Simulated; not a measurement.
All-electron atom: Cd I in [Ar] 3d10 4s2 4p4 4d10 5s2 5d2 (not the ground configuration). Calculated with a radial shooting solver on a logarithmic mesh with Libxc functionals: scalar-relativistic Kohn-Sham, SOGGA, spin-unpolarised, spherical densities, point nucleus.

Normalised radial functions P(r) = r R(r), r in bohr:

r,3d,4s,5s
0.002296,0.0000,0.1020,0.0364
0.002695,0.0001,0.1161,0.0414
0.003163,0.0001,0.1316,0.0469
0.003682,0.0002,0.1476,0.0527
0.00432,0.0003,0.1658,0.0591
0.00507,0.0004,0.1850,0.0660
0.00595,0.0007,0.2048,0.0730
0.006927,0.0011,0.2236,0.0798
0.008128,0.0016,0.2427,0.0865
0.009539,0.0026,0.2597,0.0926
0.0111,0.0039,0.2726,0.0972
0.01303,0.0060,0.2807,0.1001
0.01529,0.0093,0.2810,0.1002
0.0178,0.0141,0.2714,0.0967
0.02089,0.0215,0.2481,0.0884
0.02452,0.0326,0.2085,0.0742
0.02854,0.0481,0.1535,0.0545
0.03349,0.0716,0.0765,0.0270
0.03931,0.1056,-0.0191,-0.0071
0.04576,0.1508,-0.1232,-0.0443
0.0537,0.2161,-0.2384,-0.0854
0.06301,0.3043,-0.3463,-0.1237
0.07336,0.4135,-0.4254,-0.1517
0.08609,0.5583,-0.4639,-0.1649
0.101,0.7343,-0.4362,-0.1543
0.1176,0.9268,-0.3357,-0.1174
0.138,1.1463,-0.1507,-0.0503
0.162,1.3654,0.0967,0.0387
0.1901,1.5597,0.3643,0.1339
0.2213,1.6946,0.5809,0.2089
0.2597,1.7574,0.7025,0.2469
0.3047,1.7197,0.6589,0.2223
0.3547,1.5869,0.4436,0.1345
0.4163,1.3593,0.0604,-0.0127
0.4885,1.0742,-0.4061,-0.1812
0.5687,0.7901,-0.8265,-0.3154
0.6674,0.5184,-1.1424,-0.3810
0.7832,0.3033,-1.2610,-0.3360
0.9118,0.1615,-1.1862,-0.1880
1.07,0.0720,-0.9642,0.0482
1.256,0.0272,-0.6816,0.3132
1.462,0.0090,-0.4304,0.5372
1.715,0.0023,-0.2298,0.6981
2.013,0.0005,-0.1046,0.7578
2.343,0.0001,-0.0420,0.7217
2.75,0.0000,-0.0132,0.6082
3.227,0.0000,-0.0033,0.4546
3.757,0.0000,-0.0007,0.3080
4.409,0.0000,-0.0001,0.1814
5.174,0.0000,0.0000,0.0934
6.072,0.0000,0.0000,0.0413
7.068,0.0000,0.0000,0.0161
8.295,0.0000,0.0000,0.0049
9.734,0.0000,0.0000,0.0011
11.33,0.0000,0.0000,0.0002
13.3,0.0000,0.0000,0.0000
15.61,0.0000,0.0000,0.0000
18.17,0.0000,0.0000,0.0000
21.32,0.0000,0.0000,0.0000

3d: eigenvalue -419.09 eV, 0 radial nodes, <r> = 0.335 bohr, 90 % of the charge inside 0.529 bohr. 4s: eigenvalue -128.14 eV, 3 radial nodes at r = 0.0381, 0.153, 0.425 bohr, <r> = 0.868 bohr, 90 % of the charge inside 1.26 bohr. 5s: eigenvalue -15.422 eV, 4 radial nodes at r = 0.0381, 0.152, 0.411, 1.04 bohr, <r> = 2.34 bohr, 90 % of the charge inside 3.41 bohr.

The calculation behind this took 0.09 s on one thread (processor not recorded).
